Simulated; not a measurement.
Values are calculated unless marked as measured or tabulated.
Species: Bh. Configuration: [Rn] 5f14 6d5 7s2. Code: a radial shooting solver on a logarithmic mesh with Libxc functionals. Model: Dirac Kohn-Sham, BLYP, spin-unpolarised, spherical densities, finite nucleus; open shells are shared between the two j in proportion to 2j + 1; Fermi nuclear charge, rms radius 5.97 fm (estimated from 0.836 A^(1/3) + 0.57 fm).

Radial electron density D(r) = 4 pi r^2 rho(r):

| r (bohr) | D(r) (e/bohr) |
|---|---|
| 0.001061 | 58.74 |
| 0.001246 | 69.29 |
| 0.001473 | 81.73 |
| 0.001729 | 94.80 |
| 0.002029 | 108.8 |
| 0.0024 | 124.3 |
| 0.002817 | 139.1 |
| 0.003305 | 153.3 |
| 0.00391 | 166.6 |
| 0.004588 | 176.7 |
| 0.005385 | 183.3 |
| 0.00637 | 185.6 |
| 0.007475 | 183.2 |
| 0.008842 | 176.7 |
| 0.01038 | 168.4 |
| 0.01218 | 160.8 |
| 0.0144 | 157.3 |
| 0.0169 | 161.0 |
| 0.01984 | 172.4 |
| 0.02347 | 190.1 |
| 0.02754 | 206.2 |
| 0.03232 | 214.5 |
| 0.03823 | 209.8 |
| 0.04486 | 195.0 |
| 0.05307 | 179.8 |
| 0.06227 | 178.0 |
| 0.07308 | 192.3 |
| 0.08645 | 211.8 |
| 0.1014 | 214.3 |
| 0.119 | 192.3 |
| 0.1408 | 159.6 |
| 0.1653 | 146.1 |
| 0.1955 | 156.9 |
| 0.2294 | 166.3 |
| 0.2692 | 149.4 |
| 0.3185 | 108.6 |
| 0.3737 | 75.83 |
| 0.4386 | 64.46 |
| 0.5188 | 65.00 |
| 0.6088 | 61.39 |
| 0.7145 | 50.46 |
| 0.8452 | 37.19 |
| 0.9918 | 26.96 |
| 1.173 | 18.89 |
| 1.377 | 12.98 |
| 1.616 | 8.635 |
| 1.911 | 5.628 |
| 2.243 | 3.838 |
| 2.632 | 2.617 |
| 3.114 | 1.650 |
| 3.654 | 0.9543 |
| 4.288 | 0.4798 |
| 5.072 | 0.1953 |
| 5.952 | 0.06835 |
| 7.041 | 0.01810 |
| 8.263 | 0.004066 |
| 9.697 | 0.0007236 |

D(r) has 5 maxima, at r = 0.00632, 0.0334, 0.0952, 0.228, 0.523 bohr, and minima at 0.0144, 0.0584, 0.165, 0.456 bohr, inside which lie 2.18, 10.63, 30.34, 63.72 electrons.

Time and hardware: the calculation behind this took 0.23 s of wall time on one thread (processor not recorded).
